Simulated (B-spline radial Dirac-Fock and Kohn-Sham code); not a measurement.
**Photoelectron lines of Ti³⁺ at 89.3 eV**

System: titanium as Ti³⁺ in the configuration [Ar] 3d1.

Input file task.json (cfg lists n, l and occupation; rrms is the nuclear radius in fm):

```json
{"items": [{
  "Z": 22,
  "q": 3,
  "cfg": [[1, 0, 2], [2, 0, 2], [2, 1, 6], [3, 0, 2], [3, 1, 6], [3, 2, 1]],
  "A": 48,
  "rrms": 3.5921,
  "do": ["binding", "quiet", "photo"],
  "hv": [29.2, 30.6, 30.7, 35.6, 71.6, 76.3, 89.3, 91.4, 93.8, 108.0, 474.0, 578.0, 1080.0, 2610.0, 2940.0, 3040.0, 3600.0, 4170.0, 8260.0, 8370.0, 10900.0, 44800.0, 47500.0, 51100.0]
}]}
```

Command: `python xray_run.py task.json out`

Model: independent-particle photoionisation in a Dirac-Hartree-Slater potential with a Latter tail, all multipoles, thresholds from Dirac-Fock ΔSCF. Program: an atomic code on a B-spline grid. The asymmetry parameter β is from the dipole term alone. Kinetic energies are from the vacuum level. Open shells are spread statistically over j, without multiplet splitting.

The last column is dσ/dΩ = σ/(4π) · [1 − (β/2) P₂(cos θ)] at θ = 90° from the beam of unpolarised light.

| subshell | electrons | binding (eV) | kinetic (eV) | σ (kb) | β | dσ/dΩ (kb/sr) |
| --- | --- | --- | --- | --- | --- | --- |
| 3p1/2 | 2 | 79.93 | 9.37 | 411 | 0.17 | 34.1 |
| 3p3/2 | 4 | 79.25 | 10.05 | ? | ? | ? |
| 3d3/2 | 0.4 | 42.24 | 47.06 | 307 | 0.96 | 30.3 |
| 3d5/2 | 0.6 | 42.19 | 47.11 | 459 | 0.97 | 45.4 |

Question: What are σ and β for 3p3/2?

Answer: σ = 869 kb, the largest of all subshells and 42 % of the total, and β = 0.21, which gives dσ/dΩ = 72.7 kb/sr.

At such low photon energies correlation between channels can change these cross sections by tens of per cent.

Run: 1.5 s of CPU time on 1 thread of Intel(R) Xeon(R) 6975P-C (shared host), peak memory 0.31 GiB.

Values without a named source are computed, but for edge energies of neutral atoms, which are taken from tables.
